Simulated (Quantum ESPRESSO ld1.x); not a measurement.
ld1.x (Quantum ESPRESSO 7.5) input

```
 &input
    zed=91.0,
    iswitch=1,
    rel=2,
    dft='REVPBE',
    config='[Rn] 5f1 7s1',
    rel_dist='average',
    verbosity='high',
    lsmall=.true.,
    prefix='ld1',
    max_out_wfc=37,
    file_charge='ld1.rho',
 /
```

Command: `OMP_NUM_THREADS=1 ld1.x < ld1.in > ld1.out`

It prints (banner and zero overlaps left out):

```
     Program LD1 v.7.5 starts

     --------------------------- All-electron run ----------------------------

     dirac relativistic calculation

     atomic number is 91.00
     dft =REVPBE   lsd =0 sic =0 latt =0  beta=0.20 tr2=1.0E-14
     Exchange-correlation= REVPBE
                           (   1   4   4   4   0   0   0)
     mesh =2141 r(mesh) = 100.39782 a.u. xmin = -8.00 dx = 0.00800
     1 Ry =  13.60569312 eV, c = 137.03599908

     n l j   nl                  e(Ry)          e(Ha)          e(eV)
     Spin orbit split results
     1 0 0.5 1S 1( 2.00)   -8292.496430250   -4146.248215125-112825.1616535
     2 0 0.5 2S 1( 2.00)   -1543.925467512    -771.962733756 -21006.1761157
     2 1 0.5 2P 1( 2.00)   -1487.820735811    -743.910367906 -20242.8323535
     2 1 1.5 2P 1( 4.00)   -1221.214074052    -610.607037026 -16615.4639290
     3 0 0.5 3S 1( 2.00)    -389.810984894    -194.905492447  -5303.6486364
     3 1 0.5 3P 1( 2.00)    -364.425151291    -182.212575646  -4958.2567748
     3 1 1.5 3P 1( 4.00)    -303.172586775    -151.586293387  -4124.8731790
     4 0 0.5 4S 1( 2.00)    -100.169339196     -50.084669598  -1362.8732894
     4 1 0.5 4P 1( 2.00)     -88.790108824     -44.395054412  -1208.0509730
     4 1 1.5 4P 1( 4.00)     -72.912313473     -36.456156737   -992.0225620
     3 2 1.5 3D 1( 4.00)    -263.014107181    -131.507053591  -3578.4892293
     3 2 2.5 3D 1( 6.00)    -250.523211532    -125.261605766  -3408.5419363
     5 0 0.5 5S 1( 2.00)     -23.697367233     -11.848683617   -322.4191064
     5 1 0.5 5P 1( 2.00)     -19.329450245      -9.664725123   -262.9905683
     5 1 1.5 5P 1( 4.00)     -15.630357119      -7.815178560   -212.6618424
     4 2 1.5 4D 1( 4.00)     -54.799676745     -27.399838372   -745.5875850
     4 2 2.5 4D 1( 6.00)     -51.872505660     -25.936252830   -705.7613935
     6 0 0.5 6S 1( 2.00)      -5.323199811      -2.661599905    -72.4258231
     5 2 1.5 5D 1( 4.00)      -9.248465892      -4.624232946   -125.8317888
     5 2 2.5 5D 1( 6.00)      -8.699846992      -4.349923496   -118.3674484
     4 3 2.5 4F 1( 6.00)     -28.096865690     -14.048432845   -382.2773323
     4 3 3.5 4F 1( 8.00)     -27.342201640     -13.671100820   -372.0096048
     6 1 0.5 6P 1( 2.00)      -4.032251098      -2.016125549    -54.8615710
     6 1 1.5 6P 1( 4.00)      -3.371631062      -1.685815531    -45.8733775
     5 3 2.5 5F 1( 0.43)      -2.177901903      -1.088950951    -29.6318649
     5 3 3.5 5F 1( 0.57)      -2.116503117      -1.058251558    -28.7964919
     7 0 0.5 7S 1( 1.00)      -1.693786601      -0.846893300    -23.0451407
     Averaged results
     1 0     1S 1( 2.00)   -8292.496430250   -4146.248215125-112825.1616535
     2 0     2S 1( 2.00)   -1543.925467512    -771.962733756 -21006.1761157
     2 1     2P 1( 6.00)   -1310.082961305    -655.041480653 -17824.5867372
     3 0     3S 1( 2.00)    -389.810984894    -194.905492447  -5303.6486364
     3 1     3P 1( 6.00)    -323.590108280    -161.795054140  -4402.6677109
     4 0     4S 1( 2.00)    -100.169339196     -50.084669598  -1362.8732894
     4 1     4P 1( 6.00)     -78.204911924     -39.102455962  -1064.0320323
     3 2     3D 1(10.00)    -255.519569792    -127.759784896  -3476.5208535
     5 0     5S 1( 2.00)     -23.697367233     -11.848683617   -322.4191064
     5 1     5P 1( 6.00)     -16.863388161      -8.431694081   -229.4380843
     4 2     4D 1(10.00)     -53.043374094     -26.521687047   -721.6918701
     6 0     6S 1( 2.00)      -5.323199811      -2.661599905    -72.4258231
     5 2     5D 1(10.00)      -8.919294552      -4.459647276   -121.3531845
     4 3     4F 1(14.00)     -27.665629090     -13.832814545   -376.4100595
     6 1     6P 1( 6.00)      -3.591837740      -1.795918870    -48.8694420
     5 3     5F 1( 1.00)      -2.142816882      -1.071408441    -29.1545089
     7 0     7S 1( 1.00)      -1.693786601      -0.846893300    -23.0451407

     final scf error:  7.9E-15 reached in  35 iterations

     Etot =  -54602.072593 Ry,  -27301.036297 Ha, -742899.043584 eV

     Ekin =   66620.787007 Ry,   33310.393504 Ha,  906421.983636 eV
     Encl = -140505.196282 Ry,  -70252.598141 Ha,-1911670.582801 eV
     Eh   =   20219.702041 Ry,   10109.851021 Ha,  275103.061010 eV
     Exc  =    -937.365360 Ry,    -468.682680 Ha,  -12753.505429 eV

     normalization and overlap integrals

     s(1S/1S) =  1.000000  <r> =   0.0139  <r2> =    0.0003  r(max) =   0.0083
     LC norm =  0.87554018 + SC norm =  0.12445982 =  1.00000000
     s(2S/2S) =  1.000000  <r> =   0.0574  <r2> =    0.0040  r(max) =   0.0491
     LC norm =  0.97074618 + SC norm =  0.02925382 =  1.00000000
     s(2P/2P) =  1.000000  <r> =   0.0466  <r2> =    0.0028  r(max) =   0.0359
     LC norm =  0.97064593 + SC norm =  0.02935407 =  1.00000000
     s(2P/2P) =  1.000000  <r> =   0.0567  <r2> =    0.0039  r(max) =   0.0442
     LC norm =  0.97508326 + SC norm =  0.02491674 =  1.00000000
     s(3S/3S) =  1.000000  <r> =   0.1495  <r2> =    0.0257  r(max) =   0.1388
     LC norm =  0.98997876 + SC norm =  0.01002124 =  1.00000000
     s(3P/3P) =  1.000000  <r> =   0.1406  <r2> =    0.0232  r(max) =   0.1291
     LC norm =  0.99003350 + SC norm =  0.00996650 =  1.00000000
     s(3P/3P) =  1.000000  <r> =   0.1588  <r2> =    0.0293  r(max) =   0.1468
     LC norm =  0.99133599 + SC norm =  0.00866401 =  1.00000000
     s(4S/4S) =  1.000000  <r> =   0.3256  <r2> =    0.1198  r(max) =   0.3089
     LC norm =  0.99638368 + SC norm =  0.00361632 =  1.00000000
     s(4P/4P) =  1.000000  <r> =   0.3242  <r2> =    0.1198  r(max) =   0.3064
     LC norm =  0.99648742 + SC norm =  0.00351258 =  1.00000000
     s(4P/4P) =  1.000000  <r> =   0.3605  <r2> =    0.1476  r(max) =   0.3400
     LC norm =  0.99698823 + SC norm =  0.00301177 =  1.00000000
     s(3D/3D) =  1.000000  <r> =   0.1370  <r2> =    0.0220  r(max) =   0.1136
     LC norm =  0.99144479 + SC norm =  0.00855521 =  1.00000000
     s(3D/3D) =  1.000000  <r> =   0.1424  <r2> =    0.0237  r(max) =   0.1173
     LC norm =  0.99177288 + SC norm =  0.00822712 =  1.00000000
     s(5S/5S) =  1.000000  <r> =   0.6823  <r2> =    0.5204  r(max) =   0.6448
     LC norm =  0.99885507 + SC norm =  0.00114493 =  1.00000000
     s(5P/5P) =  1.000000  <r> =   0.7112  <r2> =    0.5679  r(max) =   0.6657
     LC norm =  0.99894874 + SC norm =  0.00105126 =  1.00000000
     s(5P/5P) =  1.000000  <r> =   0.7898  <r2> =    0.6999  r(max) =   0.7387
     LC norm =  0.99911665 + SC norm =  0.00088335 =  1.00000000
     s(4D/4D) =  1.000000  <r> =   0.3578  <r2> =    0.1476  r(max) =   0.3293
     LC norm =  0.99719758 + SC norm =  0.00280242 =  1.00000000
     s(4D/4D) =  1.000000  <r> =   0.3688  <r2> =    0.1565  r(max) =   0.3373
     LC norm =  0.99731980 + SC norm =  0.00268020 =  1.00000000
     s(6S/6S) =  1.000000  <r> =   1.4850  <r2> =    2.4562  r(max) =   1.3787
     LC norm =  0.99971164 + SC norm =  0.00028836 =  1.00000000
     s(5D/5D) =  1.000000  <r> =   0.8881  <r2> =    0.8954  r(max) =   0.8002
     LC norm =  0.99930378 + SC norm =  0.00069622 =  1.00000000
     s(5D/5D) =  1.000000  <r> =   0.9159  <r2> =    0.9523  r(max) =   0.8262
     LC norm =  0.99934020 + SC norm =  0.00065980 =  1.00000000
     s(4F/4F) =  1.000000  <r> =   0.3596  <r2> =    0.1518  r(max) =   0.2897
     LC norm =  0.99766277 + SC norm =  0.00233723 =  1.00000000
     s(4F/4F) =  1.000000  <r> =   0.3651  <r2> =    0.1563  r(max) =   0.2920
     LC norm =  0.99771277 + SC norm =  0.00228723 =  1.00000000
     s(6P/6P) =  1.000000  <r> =   1.6422  <r2> =    3.0149  r(max) =   1.4935
     LC norm =  0.99976454 + SC norm =  0.00023546 =  1.00000000
     s(6P/6P) =  1.000000  <r> =   1.8394  <r2> =    3.7796  r(max) =   1.6705
     LC norm =  0.99981023 + SC norm =  0.00018977 =  1.00000000
     s(5F/5F) =  1.000000  <r> =   1.3945  <r2> =    2.3265  r(max) =   1.0759
     LC norm =  0.99969811 + SC norm =  0.00030189 =  1.00000000
     s(5F/5F) =  1.000000  <r> =   1.4230  <r2> =    2.4238  r(max) =   1.1020
     LC norm =  0.99970917 + SC norm =  0.00029083 =  1.00000000
     s(7S/7S) =  1.000000  <r> =   3.2582  <r2> =   11.7748  r(max) =   3.0439
     LC norm =  0.99993120 + SC norm =  0.00006880 =  1.00000000

     LC charge = 87.27322501 + SC charge =  0.72677499 = 88.00000000

     ------------------------ End of All-electron run ------------------------
```

Run on one thread of a shared host, so times are rough (Intel(R) Xeon(R) Processor @ 2.60GHz): 0.82 s of CPU time, 0.84 s wall, 35 iterations on 2141 mesh points.
